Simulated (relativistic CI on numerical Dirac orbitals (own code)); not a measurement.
Forbidden lines of Lr LIV

Method of calculation: Dirac-Coulomb-Breit CI, KLI orbitals optimised for each configuration, QED by a radiative potential, unscaled Slater integrals (own radial code, finite nucleus).

Configurations in the expansion (outside the closed core [Ar] 3d10): 4s²4p⁶4d¹⁰4f⁴, 4s²4p⁶4d¹⁰4f³5s, 4s²4p⁵4d¹⁰4f⁵, 4s²4p⁶4d¹⁰4f²5s², 4s4p⁶4d¹⁰4f⁵, 4s²4p⁶4d¹⁰4f²5s5p, 4s²4p⁶4d¹⁰4f³5d, 4s²4p⁶4d⁹4f³5s², 4s²4p⁶4d¹⁰4f²5p², 4s²4p⁶4d¹⁰4f³6s. Levels of other configurations are missing.

```
λ vac (nm)                   Lower                   Upper  Type   A (s⁻¹)  log gf
    24.943   4s²4p⁶4d¹⁰4f⁴ ³H4 [1]  4s²4p⁶4d¹⁰4f⁴ ³G5 [20]    M1  9.32e+03   -6.02
    30.860   4s²4p⁶4d¹⁰4f⁴ ³H4 [1]  4s²4p⁶4d¹⁰4f⁴ ³F4 [15]    M1  1.04e+04   -5.87
    34.480   4s²4p⁶4d¹⁰4f⁴ ³H4 [1]  4s²4p⁶4d¹⁰4f⁴ ³I5 [14]    M1  1.68e+04   -5.48
    38.042   4s²4p⁶4d¹⁰4f⁴ ⁵I5 [4]  4s²4p⁶4d¹⁰4f⁴ ³H4 [25]    M1  7.80e+04   -4.82
    40.758   4s²4p⁶4d¹⁰4f⁴ ³H4 [1]   4s²4p⁶4d¹⁰4f⁴ ³G3 [9]    M1  6.58e+04   -4.94
    43.383   4s²4p⁶4d¹⁰4f⁴ ⁵I4 [5]  4s²4p⁶4d¹⁰4f⁴ ³H4 [25]    M1  2.50e+05   -4.20
    46.113   4s²4p⁶4d¹⁰4f⁴ ³H4 [1]   4s²4p⁶4d¹⁰4f⁴ ⁵I4 [5]    M1  1.80e+05   -4.29
    46.329   4s²4p⁶4d¹⁰4f⁴ ⁵I5 [4]  4s²4p⁶4d¹⁰4f⁴ ⁵I6 [19]    M1  3.79e+05   -3.80
    46.949   4s²4p⁶4d¹⁰4f⁴ ³F2 [2]  4s²4p⁶4d¹⁰4f⁴ ³P2 [13]    M1  3.66e+04   -5.22
    49.501   4s²4p⁶4d¹⁰4f⁴ ³G3 [9]  4s²4p⁶4d¹⁰4f⁴ ³H4 [25]    M1  9.55e+04   -4.50
    49.736   4s²4p⁶4d¹⁰4f⁴ ³F2 [2]  4s²4p⁶4d¹⁰4f⁴ ⁵G3 [12]    M1  2.18e+05   -4.25
    50.600   4s²4p⁶4d¹⁰4f⁴ ³L7 [8]  4s²4p⁶4d¹⁰4f⁴ ³M8 [24]    M1  6.24e+04   -4.39
    51.671   4s²4p⁶4d¹⁰4f⁴ ³K6 [7]  4s²4p⁶4d¹⁰4f⁴ ⁵I7 [23]    M1  1.35e+05   -4.09
    51.718   4s²4p⁶4d¹⁰4f⁴ ³F2 [2]  4s²4p⁶4d¹⁰4f⁴ ⁵G2 [11]    M1  9.64e+04   -4.71
    52.026  4s²4p⁶4d¹⁰4f⁴ ³M8 [10]  4s²4p⁶4d¹⁰4f⁴ ³M8 [24]    M1  1.35e+05   -4.03
    53.945   4s²4p⁶4d¹⁰4f⁴ ³L7 [8]  4s²4p⁶4d¹⁰4f⁴ ⁵I7 [23]    M1  8.43e+04   -4.26
    54.202   4s²4p⁶4d¹⁰4f⁴ ³H4 [1]   4s²4p⁶4d¹⁰4f⁴ ⁵I5 [4]    M1  2.24e+05   -3.97
    57.418   4s²4p⁶4d¹⁰4f⁴ ³F2 [2]   4s²4p⁶4d¹⁰4f⁴ ⁵F1 [6]    M1  1.04e+05   -4.81
    57.502   4s²4p⁶4d¹⁰4f⁴ ³P0 [3]  4s²4p⁶4d¹⁰4f⁴ ⁵D1 [16]    M1  1.34e+05   -4.70
    59.728   4s²4p⁶4d¹⁰4f⁴ ³K6 [7]  4s²4p⁶4d¹⁰4f⁴ ⁵I6 [19]    M1  3.72e+04   -4.59
```

Terms are leading LS components. Brackets give the number of a level in order of energy, since labels repeat. The list gives strong lines, with weight on those to low levels, among the lowest 200 of 2929 levels, so that lines to higher ones, which can be the strongest, are missing. Levels whose partners in the same complex of configurations lie outside the list can be far off, and so can their lines. Rates are taken at the computed energies, electric ones in the length gauge.

At this charge energies of transitions that change n are usually good to better than 1 %, and those within a shell (Δn = 0) to a few per cent.

LS names give the leading component of a level, which can be under half, so a name can repeat, a term be missing and a line seem to break the LS rules.

Timing: the calculation behind this needed 2.2 s (wall time) on one thread (processor not recorded).
